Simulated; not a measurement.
Values are calculated unless marked as measured or tabulated.
Hf, 72 electrons, occupied as [Xe] 4f14 5d2 6s2. Level of theory: Dirac Kohn-Sham, LDA (Slater exchange, Perdew-Wang correlation), spin-unpolarised, spherical densities, finite nucleus; open shells are shared between the two j in proportion to 2j + 1; Fermi nuclear charge, rms radius 5.347 fm (a radial shooting solver on a logarithmic mesh with Libxc functionals).

Normalised radial functions P(r) = r R(r) (large component), r in bohr:

r           5d3/2
0.002518   0.0001
0.002955   0.0001
0.003468   0.0001
0.00407    0.0002
0.004776   0.0003
0.005604   0.0005
0.006577   0.0007
0.007718   0.0011
0.00913    0.0016
0.01071    0.0024
0.01257    0.0036
0.01475    0.0053
0.01731    0.0078
0.02032    0.0114
0.02384    0.0165
0.02798    0.0237
0.03284    0.0335
0.03853    0.0465
0.04522    0.0632
0.05349    0.0848
0.06277    0.1089
0.07367    0.1347
0.08645    0.1591
0.1014     0.1774
0.119      0.1832
0.1397     0.1697
0.1639     0.1310
0.1924     0.0652
0.2258    -0.0233
0.2671    -0.1271
0.3134    -0.2155
0.3678    -0.2705
0.4316    -0.2726
0.5065    -0.2132
0.5944    -0.0969
0.6975     0.0597
0.8186     0.2327
0.9606     0.3973
1.127      0.5323
1.323      0.6242
1.565      0.6685
1.836      0.6641
2.155      0.6226
2.529      0.5550
2.968      0.4718
3.483      0.3823
4.087      0.2939
4.796      0.2127
5.628      0.1436
6.605      0.0893
7.813      0.0489
9.169      0.0247
10.76      0.0110
12.63      0.0043
14.82      0.0014
17.39      0.0004

5d3/2: eigenvalue -3.155 eV, 2 radial nodes at r = 0.217, 0.658 bohr, <r> = 2.42 bohr, 90 % of the charge inside 4.00 bohr.

The calculation behind this took 0.27 s (wall time) on one thread (processor not recorded).
